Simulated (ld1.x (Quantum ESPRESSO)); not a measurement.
Logarithmic derivatives: Pu, TM

ld1.x (Quantum ESPRESSO) 7.5 input, shortened:

```
&input
   title='Pu', zed=94., rel=1, dft='PBESOL', iswitch=3,
   config='[Rn] 5f6 6d0 7s0 7p0'
 /
 &inputp
   pseudotype=2, tm=.true., lloc=-1, rcloc=3.60,
   nlcc=.true., new_core_ps=.true., rcore=0.75
 /
4
6S  1  0   2.00   0.00  1.60  1.60  0.0
6P  2  1   6.00   0.00  2.50  2.50  0.0
6D  3  2   0.00   0.00  3.90  3.90  0.0
5F  4  3   6.00   0.00  1.45  1.45  0.0
 &test
   configts(1)='5f6 6s2 6p6 6d0 7s0 7p0'
 /
```

The phase is arctan(r·u′/u) with u = r·R(r), unwrapped; energies in Ry, scanned from -7 to 5 Ry. A pole is an energy at which the radial function vanishes at the test radius. The pseudo phase is shifted by a multiple of π to meet the all-electron one at the reference energy, and phase errors are pseudo minus all-electron; the curves can meet again beyond the range given. Levels narrower than the energy grid can be missing from the lists of poles.

For each channel, where are the poles, and over which energies does the pseudopotential scatter like the atom?

```csv
channel,radius (bohr),reference energy (Ry),"poles, all-electron","poles, pseudo",unbroken range about the reference energy with phases within 0.05 rad,phase error 1 Ry above the reference energy (rad)
s,4.26,-4.59,"-0.59, 2.78",0.26,below -1.7,+0.001
p,4.26,-2.63,"-2.62, 0.29, 4.00","-2.62, 0.91",below -1.2,+0.012
d,4.26,-0.96,"-0.79, 1.74","-0.79, 2.29",below -0.1,+0.108
f,4.26,-1.12,"-1.10, 0.93, 3.96","-1.10, 1.67",below -0.5,+0.398
```

Phases in the p channel:

```
E (Ry)  all-electron  pseudo
 -7.00         1.475   1.475
 -6.48         1.470   1.470
 -5.96         1.465   1.465
 -5.44         1.459   1.459
 -4.92         1.451   1.451
 -4.40         1.442   1.442
 -3.88         1.430   1.431
 -3.36         1.414   1.414
 -2.84         1.380   1.381
 -2.32        -1.763  -1.760
 -1.80        -1.826  -1.819
 -1.28        -1.972  -1.936
 -0.76        -2.998  -2.428
 -0.24        -4.511  -4.226
  0.28        -4.710  -4.589
  0.80        -4.814  -4.697
  1.32        -4.956  -4.762
  1.84        -5.688  -4.824
  2.36        -7.508  -4.920
  2.88        -7.728  -5.211
  3.40        -7.803  -7.027
  3.92        -7.848  -7.615
  4.44        -7.885  -7.737
  4.96        -7.926  -7.792
```

Cost: the calculation behind this needed 2.3 s on one thread (processor not recorded).
